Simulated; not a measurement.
Reactions of CH5ClSSi (`S[SiH2]CCl`).

Gas-phase electronic energies from the program, PBE0-D4/def2-TZVP geometries. CCSD(T)/CBS adds triple-zeta CCSD(T) − MP2 to the extrapolated MP2 energy (def2 sets, frozen cores). This one scheme is used for every species. Double bonds are as drawn, so ΔE can hold a change between cis and trans. def2 core potentials past Kr. For Br, Sn outer-core shells are correlated without core-valence functions, which leaves a few kJ/mol of doubt a bond. Scalar relativity is left out up to krypton. Each species was taken in one conformer, which may not be the lowest.

(1) Order these by ΔE at CCSD(T)/CBS, lowest first. (Best estimate.)
A. `S[SiH2]CCl` + HCl → `ClCCl` + `[SiH3]S`
B. `S[SiH2]CCl` + silanol → `[SiH3]OC[SiH2]S` + HCl
C. `S[SiH2]CCl` + `N[SiH2][SiH](F)Br` → `ClC[SiH2]Br` + `N[SiH2][SiH](F)S`
D. `S[SiH2]CCl` + `[SiH3]/N=[CH]\[SnH3]` → `ClC[SiH2][SnH3]` + `[SiH3]/N=C\S`
E. `S[SiH2]CCl` + NH₃ → `N[SiH2]CCl` + H₂S
F. `S[SiH2]CCl` + H₂O → `O[SiH2]S` + `CCl`
G. `S[SiH2]CCl` + `O[SiH2][O][AlH2]` → `O[SiH2]O[SiH2]S` + `[AlH2][CH2]Cl`
H. `S[SiH2]CCl` + `OCS` → `SCO[SiH2]S` + `CCl`

Largest T1 diagnostic: 0.015, for `[SiH3]/N=C\S`.

Results:

(1) H (-112.2 kJ/mol), F (-100.8 kJ/mol), C (0.0 kJ/mol), E (+10.3 kJ/mol), D (+19.5 kJ/mol), B (+36.0 kJ/mol), G (+50.3 kJ/mol), A (+71.7 kJ/mol).

Wall-clock times of runs on species here (2 to 13 atoms): PBE0-D4/def2-TZVP relaxation (23 runs), 0.6 s to 2.9 min each; PBE0-D4/def2-TZVP vibrational analysis (18 runs), 0.8 s to 5.7 min each. They ran on 2 to 4 threads of various AMD EPYC, Arm Neoverse and Intel Xeon processors (where recorded). Some hosts were shared, and the program was a development build.
